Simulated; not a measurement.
Reaction (ligand exchange at the In–N bond): `C[N](C)[In]([NH2])[Cl]` + silanol → `[NH2][In]([Cl])[O][SiH3]` + dimethylamine

Calculated with an electronic-structure code (gas phase, PBE0-D4/def2-TZVP geometries, no zero-point term in ΔE). CBS: MP2 limit from def2 TZ/QZ plus the TZ coupled-cluster correction, frozen cores. Functionals use def2-TZVPP. Elements past krypton have def2 core potentials. For In outer-core shells are correlated without core-valence functions, which leaves a few kJ/mol of doubt a bond. Each species was taken in one conformer, which may not be the lowest.

```tsv
level	ΔE (kJ/mol)
PBE	-37.5
CCSD/CBS(def2)	-38.6
```

Problem. What does CCSD(T)/CBS give? (Estimate.)

Solution. Computed: -35.8 kJ/mol. The listed levels differ from it by -1.7, -2.8 kJ/mol.

Largest T1 diagnostic among the species: 0.014.

The D4 term adds +4.9 kJ/mol with B3LYP and +2.8 kJ/mol with PBE0; it sums over pairs of atoms, weighted by their polarisabilities, and B3LYP, whose exchange is more repulsive, gets the larger term. In def2-TZVPP, CCSD(T) changes the Hartree–Fock value by +23.1 kJ/mol (the triples alone add +2.8 kJ/mol) and MP2 changes it by +27.7 kJ/mol.

B3LYP here is the variant with VWN-RPA as its local correlation; programs differ in this.

CCSD(T)/CBS has its own doubt, a few kJ/mol and more with outer-core shells, so smaller differences from it don't rank the levels.

Wall-clock times of runs on species here (6 to 14 atoms): PBE0-D4/def2-TZVPP single point (4 runs), 1 to 4.4 s each on 2 to 4 threads, plus one NVIDIA H100 GPU for one of the runs; PBE0-D4/def2-TZVP vibrational analysis (3 runs), 22 s to 3.5 min each on 2 to 4 threads. They ran on AMD EPYC 7R13 or Arm Neoverse V1 (where recorded). Some hosts and some GPUs were shared, so the times are rough. The program was a development build.
